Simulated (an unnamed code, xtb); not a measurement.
Breaking the N2–H5 bond in aminoborane (SMILES BN) (multiplicity 1 held, fragments rigid). Energies count from the point at 1.007 Å.
Geometry at that point (charge 0, multiplicity 1):
```xyz
6

B     -0.776     0.045    -0.003
N      0.609    -0.035     0.002
H     -1.414    -0.963    -0.031
H     -1.294     1.119     0.020
H      1.210     0.773     0.025
H      1.113    -0.907    -0.016
```

R- and RO- levels are restricted; in cc, def2 and unpolarised 6-31G sets they are followed outwards from rest. Active spaces are followed from a long bond inwards. Of the coupled-cluster curves, these end over 12 kcal/mol above U-CCSD(T), on another limit or by the restricted method's failure: R-CCSD/cc-pVDZ. Curves can end on different states.

Frozen-core correlation.

Run with the unnamed code (Gaussian basis) for Hartree–Fock, density functionals and correlated methods; xtb for the GFN methods. Values without a source in brackets are computed. The GFN methods have no spin term and hold the electronic entropy of 300 K.

Energies in kcal/mol.

```
R (Å)  GFN2-xTB  R-CCSD/cc-pVDZ  R-CCSDT/cc-pVDZ  SC-NEVPT2 on CASSCF(2,2)/cc-pVDZ  FIC-MRCISD+Q on CASSCF(2,2)/cc-pVDZ
-----  --------  --------------  ---------------  --------------------------------  -----------------------------------
0.806      34.2            37.9             38.2                              38.7                                 38.1
0.906       6.3             8.0              8.1                               8.4                                  8.0
1.007       0.0             0.0              0.0                               0.0                                  0.0
1.108       4.0             3.9              3.7                               3.4                                  3.8
1.208      12.7            13.8             13.4                              13.0                                 13.6
1.359      28.9            33.4             32.5                              32.0                                 32.8
1.510      45.5            53.8             52.3                              52.0                                 52.7
1.762      70.5            83.4             80.5                              81.0                                 80.9
2.014      90.1           105.2            100.2                             101.6                                100.4
2.316     106.9           121.9            113.8                             115.9                                113.7
2.719     120.3           133.0            121.1                             123.7                                120.9
3.222     128.0           138.4            123.5                             126.4                                123.4
```

Doubts at one or more of the structures used: a restricted determinant that unrestricted orbitals would lower (R-CCSD/cc-pVDZ, R-CCSDT/cc-pVDZ); other coupled-cluster roots lie near (R-CCSD/cc-pVDZ, R-CCSDT/cc-pVDZ).

The unnamed code is a program for electronic structure.
